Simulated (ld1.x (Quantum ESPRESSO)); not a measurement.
# Cr (Z = 24): ultrasoft pseudisation with PW91, scalar-relativistic reference atom.

Cr (Z = 24), ultrasoft, made with ld1.x (Quantum ESPRESSO) 7.5 (PW91, scalar-relativistic). Core [Ar], reference 3d5 4s1 4p0. Waves: 4s (bound): rcut 2.15, rcutus 2.65 bohr; 4s channel at 1.4 Ry: rcut 2.15, rcutus 2.65 bohr; 4p (bound, empty): rcut 3.05, rcutus 3.30 bohr; 4p channel at 0.7 Ry: rcut 3.05, rcutus 3.30 bohr; 3d (bound): rcut 1.30, rcutus 1.40 bohr; 3d channel at 2.2 Ry: rcut 1.30, rcutus 1.40 bohr; 4f channel at 0.45 Ry: rcut 2.00, rcutus 2.50 bohr. Local part: all-electron potential smoothed inside 1.55 bohr (lloc = -2). Core correction: a·sin(br)/r model core inside 1.00 bohr. Augmentation charge: built from norm-conserving waves at rcut, not smoothed further.

All-electron outer shells of the reference configuration (PW91, scalar-relativistic, ld1.x):

| shell | level (eV) | outermost node (bohr) | outermost maximum (bohr) |
| --- | --- | --- | --- |
| 3s | -73.98 | 0.36 | 0.78 |
| 3p | -45.47 | 0.33 | 0.80 |
| 4s | -4.05 | 1.12 | 2.74 |
| 3d | -2.97 | – | 0.84 |
| 4p | -1.03 | 1.25 | 3.89 |

Q: Is the overlap operator S = 1 + Σ q|β⟩⟨β| positive definite (Bessel basis up to 400 Ry)?

A: Yes: its lowest eigenvalue is 0.36 (s channel).

Its largest configuration-test error is -23 meV (3d5 4s0 4p0). Test run stopped at test 2 of 7 (negative rho).

A Bessel basis up to 400 Ry misses an occupied level by 0.27 Ry, so cutoffs and ghosts were not judged.

Cost: the run behind this took 1.5 s of wall time on one thread (processor not recorded).
